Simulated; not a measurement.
Pt3+, configuration [Xe] 4f14 5d7.

Calculated with a radial shooting solver on a logarithmic mesh with Libxc functionals: Dirac Kohn-Sham, exchange-only LDA, spin-unpolarised, spherical densities, point nucleus; open shells fill j = l - 1/2 first.

Energy parts (hartree):
total: -18426.2234
kinetic: 21091.7898
electron-nucleus: -46267.0023
Hartree: 7086.5688
exchange: -337.5797

Orbitals (lengths in bohr, moments of r in powers of bohr; <r^-3> diverges for s and p1/2):
| orbital | occ. | eigenvalue (hartree) | <1/r> | <r^-3> | <r^2> | small-component weight |
|---|---|---|---|---|---|---|
| 1s1/2 | 2 | -2876.860 | 93.96 | - | 0.0004064 | 8.75e-02 |
| 2s1/2 | 2 | -506.0427 | 23.04 | - | 0.006149 | 2.00e-02 |
| 2p1/2 | 2 | -485.1545 | 22.99 | - | 0.004359 | 2.01e-02 |
| 2p3/2 | 4 | -421.6773 | 18.86 | 19600 | 0.005549 | 1.79e-02 |
| 3s1/2 | 2 | -119.7735 | 8.454 | - | 0.04000 | 6.65e-03 |
| 3p1/2 | 2 | -110.3885 | 8.369 | - | 0.03651 | 6.60e-03 |
| 3p3/2 | 4 | -96.43841 | 7.291 | 4530 | 0.04297 | 5.97e-03 |
| 3d3/2 | 4 | -80.77671 | 7.191 | 790.2 | 0.03301 | 5.86e-03 |
| 3d5/2 | 6 | -77.76806 | 6.943 | 658.8 | 0.03477 | 5.69e-03 |
| 4s1/2 | 2 | -26.67176 | 3.575 | - | 0.1948 | 2.25e-03 |
| 4p1/2 | 2 | -22.69346 | 3.466 | - | 0.1991 | 2.15e-03 |
| 4p3/2 | 4 | -19.36211 | 3.089 | 1083 | 0.2326 | 1.91e-03 |
| 4d3/2 | 4 | -12.83887 | 2.885 | 168.7 | 0.2471 | 1.71e-03 |
| 4d5/2 | 6 | -12.21950 | 2.797 | 137.4 | 0.2591 | 1.65e-03 |
| 4f5/2 | 6 | -3.87669 | 2.408 | 27.97 | 0.3198 | 1.27e-03 |
| 4f7/2 | 8 | -3.74963 | 2.373 | 26.59 | 0.3291 | 1.24e-03 |
| 5s1/2 | 2 | -4.96515 | 1.441 | - | 1.012 | 5.59e-04 |
| 5p1/2 | 2 | -3.68570 | 1.316 | - | 1.191 | 4.77e-04 |
| 5p3/2 | 4 | -3.12215 | 1.180 | 180.2 | 1.425 | 4.05e-04 |
| 5d3/2 | 4 | -1.40657 | 0.8847 | 16.78 | 2.515 | 2.35e-04 |
| 5d5/2 | 3 | -1.34664 | 0.8547 | 13.33 | 2.675 | 2.21e-04 |
| 6s1/2 | 0 | -1.15577 | 0.5469 | - | 6.124 | 1.00e-04 |
| 6p1/2 | 0 | -0.87281 | 0.4693 | - | 8.215 | 7.60e-05 |
| 6p3/2 | 0 | -0.79882 | 0.4334 | 24.35 | 9.539 | 6.74e-05 |

The highest occupied level is 5d5/2 at -36.644 eV. The density falls to 0.001 e/bohr^3 at r = 3.35 bohr.

Time and hardware: the calculation behind this took 0.18 s of wall time on one thread of Arm Neoverse V2. The host was shared with other jobs.
